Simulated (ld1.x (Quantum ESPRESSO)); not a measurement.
# Building the PAW potential for potassium (K) (PBE, scalar-relativistic).

The input file (ld1.x (Quantum ESPRESSO) 7.5):

```
&input
   title='K', zed=19., rel=1, dft='PBE', iswitch=3,
   config='[Ar] 3d-2 4s1 4p0',
   nld=3, rlderiv=2.90, eminld=-5.0, emaxld=5.0, deld=0.02
 /
 &inputp
   pseudotype=3, lpaw=.true., tm=.true., lloc=2,
   nlcc=.true., rcore=0.30,
   which_augfun='PSQ', rmatch_augfun_nc=.true.,
   file_pseudopw='K.UPF', file_wfcaegen='ae.wfc', file_wfcncgen='nc.wfc', file_beta='beta', file_chi='chi', file_wfcusgen='us.wfc'
 /
5
3S  1  0   2.00   0.00  1.90  2.65  0.0
4S  2  0   1.00   0.00  1.90  2.65  0.0
3P  2  1   6.00   0.00  0.45  0.45  0.0
4P  3  1   0.00   0.00  0.45  0.45  0.0
3D  3  2  -2.00   0.10  2.65  2.65  0.0
 &test
   configts(1)='3s2 3p6 4s1 4p0'
 /
```

Command:

```bash
ld1.x < K.in > K.out
```

Output (shortened: banner, matrices, multipoles, cross overlaps and the repeated all-electron block are left out):

```
[... start of the log left out ...]
     Ekin =    1211.394882 Ry,     605.697441 Ha,   16481.867017 eV
     Encl =   -2865.721864 Ry,   -1432.860932 Ha,  -38990.132255 eV
     Eh   =     516.863059 Ry,     258.431529 Ha,    7032.280166 eV
     Exc  =     -66.711463 Ry,     -33.355732 Ha,    -907.655696 eV

     normalization and overlap integrals

     s(1S/1S) =  1.000000  <r> =   0.0811  <r2> =    0.0088  r(max) =   0.0533
     s(2S/2S) =  1.000000  <r> =   0.3876  <r2> =    0.1781  r(max) =   0.3184
     s(2P/2P) =  1.000000  <r> =   0.3506  <r2> =    0.1524  r(max) =   0.2640
     s(3S/3S) =  1.000000  <r> =   1.2687  <r2> =    1.8646  r(max) =   1.0839
     s(3P/3P) =  1.000000  <r> =   1.4349  <r2> =    2.4503  r(max) =   1.1538
     s(4S/4S) =  1.000000  <r> =   5.0068  <r2> =   29.0044  r(max) =   4.1810
     s(4P/4P) =  1.000000  <r> =   7.1301  <r2> =   59.2675  r(max) =   5.7148

     ------------------------ End of All-electron run ------------------------

     --------------------- Generating PAW atomic setup --------------------

      Generating local pot.: lloc=2, matching radius rcloc =   2.6500

      Computing core charge for nlcc:

       r > 0.30 : true rho core
       r < 0.30 : rho core = a sin(br)/r    a=  82.28  b=   7.02

      Integrated core pseudo-charge :   7.92
      Wfc-us  3S rcutus= 2.666  Estimated cut-off energy=     7.98 Ry
      Wfc-us  4S rcutus= 2.666  Estimated cut-off energy=    16.48 Ry

 %%%%%%%%%%%%%%%%%%%%%%%%%%%%%%%%%%%%%%%%%%%%%%%%%%%%%%%%%%%%%%%%%%%%%%%%%%%%%%
     Error in routine invmat (3):
     error in DGETRF
 %%%%%%%%%%%%%%%%%%%%%%%%%%%%%%%%%%%%%%%%%%%%%%%%%%%%%%%%%%%%%%%%%%%%%%%%%%%%%%

     stopping ...
```

The run stopped because a PAW channel has rcut = rcutus, so it is not pseudised and its block of the matrix B = ⟨φ|χ⟩ is zero.

The run took about 0.1 s on one core of a shared server CPU.
